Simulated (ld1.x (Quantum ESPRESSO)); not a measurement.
Pseudopotential generation for promethium: ultrasoft, BLYP, scalar-relativistic.

Input for ld1.x (Quantum ESPRESSO) 7.5:

```
&input
   title='Pm', zed=61., rel=1, dft='BLYP', iswitch=3,
   config='[Xe] 4f4 5d0 6s0 6p0',
   nld=4, rlderiv=3.20, eminld=-13.0, emaxld=5.0, deld=0.04
 /
 &inputp
   pseudotype=3, tm=.true., lloc=-1, rcloc=2.85,
   nlcc=.false.,
   which_augfun='PSQ', rmatch_augfun_nc=.true.,
   file_pseudopw='Pm.UPF', file_wfcaegen='ae.wfc', file_wfcncgen='nc.wfc', file_beta='beta', file_chi='chi', file_wfcusgen='us.wfc'
 /
8
5S  1  0   2.00   0.00  1.75  1.90  0.0
6S  2  0   0.00   0.00  1.75  1.90  0.0
5P  2  1   6.00   0.00  2.30  2.95  0.0
6P  3  1   0.00   0.00  2.30  2.95  0.0
4D  3  2  10.00   0.00  1.05  1.30  0.0
5D  4  2   0.00   0.00  1.05  1.30  0.0
4F  4  3   4.00   0.00  1.30  1.55  0.0
4F  4  3   0.00   0.10  1.30  1.55  0.0
 &test
   configts(1)='4d10 4f4 5s2 5p6 5d0 6s0 6p0'
 /
```

Command:

```bash
ld1.x < Pm.in > Pm.out
```

The program printed (shortened: banner, matrices, multipoles, cross overlaps and the repeated all-electron block are left out):

```
Program LD1 v.7.5
     --------------------------- All-electron run ----------------------------

     Pm
     scalar relativistic calculation

     atomic number is 61.00
     dft =BLYP   lsd =0 sic =0 latt =0  beta=0.20 tr2=1.0E-14
     Exchange-correlation= BLYP
                           (   1   3   1   3   0   0   0)
     mesh =1259 r(mesh) = 100.89962 a.u. xmin = -7.00 dx = 0.01250
     1 Ry =  13.60569312 eV, c = 137.03599908

     n l     nl                  e(Ry)          e(Ha)          e(eV)
     1 0     1S 1( 2.00)     -3311.8901     -1655.9450    -45060.5602
     2 0     2S 1( 2.00)      -540.3798      -270.1899     -7352.2417
     2 1     2P 1( 6.00)      -482.8172      -241.4086     -6569.0620
     3 0     3S 1( 2.00)      -119.6483       -59.8241     -1627.8977
     3 1     3P 1( 6.00)      -101.5789       -50.7894     -1382.0511
     4 0     4S 1( 2.00)       -25.6013       -12.8007      -348.3236
     4 1     4P 1( 6.00)       -19.6614        -9.8307      -267.5073
     3 2     3D 1(10.00)       -76.8100       -38.4050     -1045.0536
     5 0     5S 1( 2.00)        -5.0774        -2.5387       -69.0817
     5 1     5P 1( 6.00)        -3.5892        -1.7946       -48.8333
     4 2     4D 1(10.00)       -11.2716        -5.6358      -153.3573
     4 3     4F 1( 4.00)        -2.3133        -1.1567       -31.4741
     5 2     5D 1( 0.00)        -1.7841        -0.8921       -24.2745
     6 0     6S 1( 0.00)        -1.6158        -0.8079       -21.9844
     6 1     6P 1( 0.00)        -1.2512        -0.6256       -17.0237

     final scf error:  8.9E-15 reached in  24 iterations

     Etot =  -20039.772637 Ry,  -10019.886319 Ha, -272654.996758 eV

     Ekin =   21377.125107 Ry,   10688.562553 Ha,  290850.604055 eV
     Encl =  -48597.181725 Ry,  -24298.590863 Ha, -661198.341198 eV
     Eh   =    7637.182595 Ry,    3818.591298 Ha,  103909.162718 eV
     Exc  =    -456.898614 Ry,    -228.449307 Ha,   -6216.422333 eV

     normalization and overlap integrals

     s(1S/1S) =  1.000000  <r> =   0.0232  <r2> =    0.0007  r(max) =   0.0148
     s(2S/2S) =  1.000000  <r> =   0.0990  <r2> =    0.0116  r(max) =   0.0843
     s(2P/2P) =  1.000000  <r> =   0.0871  <r2> =    0.0093  r(max) =   0.0673
     s(3S/3S) =  1.000000  <r> =   0.2606  <r2> =    0.0776  r(max) =   0.2379
     s(3P/3P) =  1.000000  <r> =   0.2588  <r2> =    0.0776  r(max) =   0.2350
     s(4S/4S) =  1.000000  <r> =   0.5920  <r2> =    0.3954  r(max) =   0.5497
     s(4P/4P) =  1.000000  <r> =   0.6264  <r2> =    0.4462  r(max) =   0.5779
     s(3D/3D) =  1.000000  <r> =   0.2363  <r2> =    0.0657  r(max) =   0.1924
     s(5S/5S) =  1.000000  <r> =   1.4049  <r2> =    2.2141  r(max) =   1.2701
     s(5P/5P) =  1.000000  <r> =   1.6159  <r2> =    2.9469  r(max) =   1.4393
     s(4D/4D) =  1.000000  <r> =   0.6849  <r2> =    0.5440  r(max) =   0.6000
     s(4F/4F) =  1.000000  <r> =   0.9381  <r2> =    1.1336  r(max) =   0.6229
     s(5D/5D) =  1.000000  <r> =   2.2639  <r2> =    5.8670  r(max) =   1.8948
     s(6S/6S) =  1.000000  <r> =   3.2379  <r2> =   11.6388  r(max) =   3.0469
     s(6P/6P) =  1.000000  <r> =   3.7681  <r2> =   15.8061  r(max) =   3.5400

     ------------------------ End of All-electron run ------------------------

     --------------------- Generating US pseudopotential ---------------------

      Generating local potential from pseudized AE potential:
      Matching radius rcloc =   2.8500

      Local pseudo, rcloc= 2.827 Estimated cut-off energy=     2.83 Ry
      Wfc-us  5S rcutus= 1.895  Estimated cut-off energy=    14.67 Ry
      Wfc-us  6S rcutus= 1.895  Estimated cut-off energy=    27.60 Ry
      Wfc-us  5P rcutus= 2.972  Estimated cut-off energy=    10.04 Ry
      Wfc-us  6P rcutus= 2.972  Estimated cut-off energy=     7.82 Ry
      Wfc-us  4D rcutus= 1.302  Estimated cut-off energy=    73.57 Ry
      Wfc-us  5D rcutus= 1.302  Estimated cut-off energy=    60.31 Ry
      Wfc-us  4F rcutus= 1.551  Estimated cut-off energy=    66.36 Ry
      Wfc-us  4F rcutus= 1.551  Estimated cut-off energy=   113.64 Ry

     Q pseudized with Bessel functions
     Expected ecutrho=     429.0804 due to l1=  2   l2=  3

     ------------------- End of pseudopotential generation -------------------

     Computing logarithmic derivative in   3.18323
     Computing logarithmic derivative in   3.18323
     Computing the partial wave expansion
     R is outside the sphere for l=    0 j= 0.00
     R is outside the sphere for l=    0 j= 0.00
     R is outside the sphere for l=    1 j= 0.00
     R is outside the sphere for l=    1 j= 0.00
     R is outside the sphere for l=    2 j= 0.00
     R is outside the sphere for l=    2 j= 0.00
     R is outside the sphere for l=    3 j= 0.00
     R is outside the sphere for l=    3 j= 0.00

     ---------------------- Testing the pseudopotential ----------------------

     Pm
     scalar relativistic calculation

     atomic number is 61.00   valence charge is 25.00
     dft =BLYP   lsd =0 sic =0 latt =0  beta=0.20 tr2=1.0E-14
     mesh =1259 r(mesh) = 100.89962 xmin = -7.00 dx = 0.01250

     n l     nl             e AE (Ry)        e PS (Ry)    De AE-PS (Ry)
     3 2     4D   1(10.00)      -11.27155      -11.27155       -0.00000
     4 3     4F   1( 4.00)       -2.31330       -2.31330        0.00000
     1 0     5S   1( 2.00)       -5.07741       -5.07741       -0.00000
     2 1     5P   1( 6.00)       -3.58918       -3.58918       -0.00000
     4 2     5D   1( 0.00)       -1.78414       -1.78414        0.00000
     2 0     6S   1( 0.00)       -1.61582       -1.61582        0.00000
     3 1     6P   1( 0.00)       -1.25122       -1.25122        0.00000

     eps = 4.1E-15  iter = 93

     Etot =  -20039.772637 Ry,  -10019.886319 Ha, -272654.996758 eV
     Etotps =  -574.370923 Ry,    -287.185461 Ha,   -7814.714512 eV

     Ekin =      91.439935 Ry,      45.719967 Ha,    1244.103693 eV
     Encl =    -952.569984 Ry,    -476.284992 Ha,  -12960.374880 eV
     Ehrt =     433.172593 Ry,     216.586297 Ha,    5893.613376 eV
     Ecxc =     -41.065975 Ry,     -20.532988 Ha,    -558.731055 eV
     Epseu=    -105.347492 Ry,     -52.673746 Ha,   -1433.325647 eV

     ---------------------- End of pseudopotential test ----------------------
```

Note: ghost state, extra bound levels that the all-electron valence spectrum of the same l lacks: p at -10.3 eV. A true bound ghost makes a file unfit for plane-wave use.

Generation and configuration tests took about 7.4 s on one core of a shared server CPU.
